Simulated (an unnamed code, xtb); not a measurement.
## CH6AlNZn: which of two structures lies lower

Structure a is a singlet given by its coordinates and structure b is `[CH3][AlH][NH][ZnH]`, a singlet. Both are isolated molecules in the gas phase, relaxed with B3LYP/6-31G*; the shapes shown needn't be the lowest conformers.

a (Å):

| atom | x (Å) | y (Å) | z (Å) |
| --- | --- | --- | --- |
| C | 1.1539 | 1.0126 | 1.3511 |
| Al | 0.5310 | -0.4557 | 0.1870 |
| N | 1.5638 | -0.9703 | -1.1903 |
| Zn | -1.3439 | 1.0897 | -1.1287 |
| H | 0.3347 | 1.5196 | 1.8751 |
| H | 1.8205 | 0.6032 | 2.1243 |
| H | 1.7249 | 1.7753 | 0.8079 |
| H | -0.5980 | -1.5032 | 0.6088 |
| H | 2.3518 | -0.4517 | -1.5593 |
| H | 1.3945 | -1.7969 | -1.7509 |

Close contacts (Å): C1–Al2 1.97, Al2–N3 1.80, Al2–Zn4 2.76, C1–H5 1.10, C1–H6 1.10, C1–H7 1.10, Al2–H8 1.60, N3–H9 1.01, N3–H10 1.01.

b (Å):

```yaml
atoms:
  - { symbol: C, position_ang: [0.6806, 0.8890, -2.4921] }
  - { symbol: Al, position_ang: [1.0501, 0.3920, -0.6242] }
  - { symbol: N, position_ang: [0.5741, -1.1765, 0.0930] }
  - { symbol: Zn, position_ang: [0.8765, -1.7007, 1.7951] }
  - { symbol: H, position_ang: [1.6120, 1.1085, -3.0313] }
  - { symbol: H, position_ang: [0.0717, 1.8019, -2.5420] }
  - { symbol: H, position_ang: [0.1515, 0.1088, -3.0518] }
  - { symbol: H, position_ang: [1.8080, 1.3738, 0.3808] }
  - { symbol: H, position_ang: [0.0873, -1.8438, -0.5022] }
  - { symbol: H, position_ang: [1.1567, -2.0915, 3.2415] }
```

Estimate which is lower in electronic energy at CCSD(T)/def2-SVP + ΔMP2/def2-TZVPP, and by roughly how much.

Not settled: CCSD(T)/def2-SVP + ΔMP2/def2-TZVPP gives E(b) − E(a) = +1.03 kcal/mol, but this leans on the basis-set step: CCSD(T) alone gives −0.82 kcal/mol.

The same difference at several levels:

| level | geometry | E(b) − E(a) (kcal/mol) | departure from the last row (kcal/mol) | job, with rough time for the two |
| --- | --- | --- | --- | --- |
| B3LYP/6-31G* | B3LYP/6-31G* | −11.30 | −12.32 | optimisation, 2.1 min |
| HF/def2-SVP | B3LYP/6-31G* | −1.34 | −2.37 | part of the CCSD(T) run |
| MP2/def2-SVP | B3LYP/6-31G* | −6.31 | −7.34 | part of the CCSD(T) run |
| CCSD(T)/def2-SVP | B3LYP/6-31G* | −0.82 | −1.85 | single point |
| CCSD(T)/def2-SVP + ΔMP2/def2-TZVPP | B3LYP/6-31G* | +1.03 |  | single point, 42 s |

B3LYP/6-31G*, HF/def2-SVP, MP2/def2-SVP, CCSD(T)/def2-SVP put the two in the other order. The largest departure from CCSD(T)/def2-SVP + ΔMP2/def2-TZVPP is that of B3LYP/6-31G*, 12.32 kcal/mol. Levels run at GFN2-xTB geometries aren't shown. The last row adds to CCSD(T) the change of the MP2 difference between the two basis sets, here +1.85 kcal/mol.

With harmonic frequencies from B3LYP/6-31G* (ideal gas, rigid rotor, one conformer each, 298.15 K, 1 atm): on the last row, ΔE + ΔZPE = −1.54, ΔH = −1.86, ΔG = −0.80 kcal/mol.

The correlated steps freeze 12 core orbitals; the last core shell of Zn is correlated, in a basis made for valence electrons. Mirror images aren't counted in ΔG. Run with the unnamed code; the last row on 2 threads of Arm Neoverse V1 on a shared host.

Run times: on 2 threads of Arm Neoverse V1. The machines were shared with other jobs. The unnamed code was a development build.
